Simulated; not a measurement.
Reactions of C$_{4}$H$_{10}$S$_{2}$, SMILES `CCSSCC`.

Gas-phase electronic energies from the program, PBE0-D4/def2-TZVP geometries. CCSD(T)/CBS is the MP2 limit (def2-TZVPP, def2-QZVPP) plus CCSD(T) − MP2 in def2-TZVPP, frozen cores. This one scheme is used for every species. Functionals use def2-TZVPP. B3LYP here is the variant with VWN-RPA as its local correlation; programs differ in this. def2 core potentials past Kr. For Mo outer-core shells are correlated without core-valence functions, which leaves a few kJ/mol of doubt a bond. Each species was taken in one conformer, which may not be the lowest.

```
                                                                                      reaction  B3LYP-D4 (kJ/mol)  PBE-D4 (kJ/mol)  CCSD(T)/CBS(def2) (kJ/mol)
                                                         `CCSSCC` + `BNB` → `BN(B)CC` + `CCSS`                 35               37                          34
                                             `CCSSCC` + `N[SiH](O)S` → `CS[SiH](N)O` + `CCSSC`                 17               17                          20
`CCSSCC` + `[OH][Mo]([OH])([F])([F])([F])[Cl]` → `C[O][Mo]([OH])([F])([F])([F])[Cl]` + `CCSSC`                  8               13                          10
                                                     `CCSSCC` + `N=C=CO` → `CCN=C=CO` + `CCSS`                 18               22                          20
                                         `CCSSCC` + `S[SiH](Cl)Cl` → `CS[SiH](Cl)Cl` + `CCSSC`                  9                8                          12
                                                 `CCSSCC` + `C[SiH2]O` → `CCO[SiH2]C` + `CCSS`                 44               51                          51
                                         `CCSSCC` + `C[Si](O)(F)F` → `CCO[Si](C)(F)F` + `CCSS`                 44               52                          52
```

Largest T1 diagnostic: 0.025, for `[OH][Mo]([OH])([F])([F])([F])[Cl]`, so its coupled-cluster energy is less sure.

Wall-clock times of runs on species here (6 to 16 atoms): PBE-D4/def2-TZVPP single point (17 runs), 0.8 to 16 s each on 2 to 4 threads, plus one NVIDIA H100 GPU for 5 of the runs; PBE0-D4/def2-TZVP vibrational analysis (12 runs), 24 s to 8.4 min each on 2 to 4 threads, plus one NVIDIA H100 GPU for 2 of the runs. They ran on various AMD EPYC, Arm Neoverse and Intel Xeon processors (where recorded). Some hosts and some GPUs were shared, so the times are rough. The program was a development build.
